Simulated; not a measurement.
One start relaxed at several levels (unnamed code in def2-TZVP; the program runs unrestricted): digermane, multiplicity 3.

```xyz
8

Ge    -1.1687     0.1379    -0.0216
Ge     1.1835    -0.1191     0.0365
H     -1.8227    -0.6931    -1.1026
H     -1.6583     1.5576    -0.2435
H     -1.7986    -0.2971     1.2701
H      1.6074    -1.4808     0.5110
H      1.8533     0.8524     0.8927
H      1.8040     0.0422    -1.3426
```
Charge 0, spin multiplicity 3.

Bonds are judged by distance (1.2 times the sum of covalent radii, 1.32 for bridging hydrogen, 1.5 where pieces are held stiffly; atoms across a flat four-ring of two O, N, S or halogen bridges, and doubly bridged s-block atoms, are not joined).

The multiplicity alone is fixed; the levels may sit in different spatial states.

```csv
level,first stationary point,lowering from it (kcal/mol),final structure,point group,Ge–H bonds (Å),lowest mode (cm⁻¹),"rough cost (core-s, shared machine)"
PBE,very flat minimum (lowest mode 7 cm⁻¹; its symmetry is not resolved),0.0,"separated GeH3 + GeH3 (closest contact H···H 3.6 Å), [GeH3].[GeH3]",C2h,1.551 to 1.552,7,300
r2SCAN,minimum of the loosely bound pieces,0.0,"separated GeH3 + GeH3 (closest contact H···H 3.6 Å), [GeH3].[GeH3]",C2h,1.535 to 1.536,30,500
B3LYP (VWN5),not tested (no Hessian),0.0,"separated GeH3 + GeH3 (closest contact H···H 8.2 Å), [GeH3].[GeH3]",C1,1.544,-,500
PBE0,shallow minimum of a very loose contact (lowest mode 22 cm⁻¹),0.0,"separated GeH3 + GeH3 (closest contact H···H 3.7 Å), [GeH3].[GeH3]",C2h,1.539 to 1.540,22,600
```

Which piece holds the spin is not read from the run. Distances between the pieces and their soft modes are only loosely converged.
PBE: At this level the state lies 70.1 kcal/mol above the end found at multiplicity 1.
PBE, B3LYP (VWN5), PBE0: At the end point <S²> = 2.00.
r2SCAN: At this level the state lies 68.7 kcal/mol above the end found at multiplicity 1.
r2SCAN: At the end point <S²> = 2.01.
B3LYP (VWN5): At this level the state lies 67.9 kcal/mol above the end found at multiplicity 1.
PBE0: At this level the state lies 70.4 kcal/mol above the end found at multiplicity 1.
